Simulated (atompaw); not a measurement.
# Building the PAW (atompaw) potential for californium (PBE, scalar-relativistic).

Cf (Z = 98), PAW, made with atompaw 4.2.0.5 (PBE, scalar-relativistic). Core [Xe] 4f14 5d10 6s2, reference 5f10 6p6 6d0 7s1 7p0 (charge +1). Waves: 7s (bound): rc 2.70 bohr; 7s channel at 2.6 Ry: rc 3.00 bohr; 6p (bound): rc 1.80 bohr; 7p (bound, empty): rc 2.55 bohr; 6d (bound, empty): rc 3.00 bohr; 6d channel at 0.5 Ry: rc 3.00 bohr; 5f (bound): rc 1.00 bohr; 5f channel at 2.05 Ry: rc 1.00 bohr. Local part: vpsmatchnc scheme with l = 4 at 0 Ry, radius 2.35 bohr. Core correction: smooth core density matched at 2.50 bohr. Augmentation charge: besselshape compensation charge, radius 2.80 bohr; PAW radius 3.00 bohr; waves and projectors: custom polynom2 7 10 vanderbiltortho.

All-electron outer shells of the reference configuration (PBE, scalar-relativistic, ld1.x):

```
shell  level (eV)  outermost node (bohr)  outermost maximum (bohr)
   5d     -133.04                   0.39                      0.71
   6s      -62.97                   0.69                      1.18
   6p      -30.80                   0.79                      1.44
   5f      -10.69                   0.38                      0.87
   7s       -9.35                   1.55                      3.09
   6d       -6.44                   0.94                      2.26
   7p       -5.12                   2.02                      4.38
```

Question: Does the generator finish with these settings?

Answer: Yes, a potential is produced.

Question: What does a ghost test show?

Answer: Ghost state, extra bound levels that the all-electron valence spectrum of the same l lacks: s at -259.3 eV (other channels not judged). A true bound ghost makes a file unfit for plane-wave use. The logarithmic derivative shows an extra or strongly shifted pseudo pole above the reference energy (p near 0.51 Ry).

Question: Is the overlap operator S = 1 + Σ q|β⟩⟨β| positive definite (Bessel basis up to 400 Ry)?

Answer: Yes: its lowest eigenvalue is 0.24 (s channel).

The atompaw run behind this took 7 s (wall time) on one thread (processor not recorded).
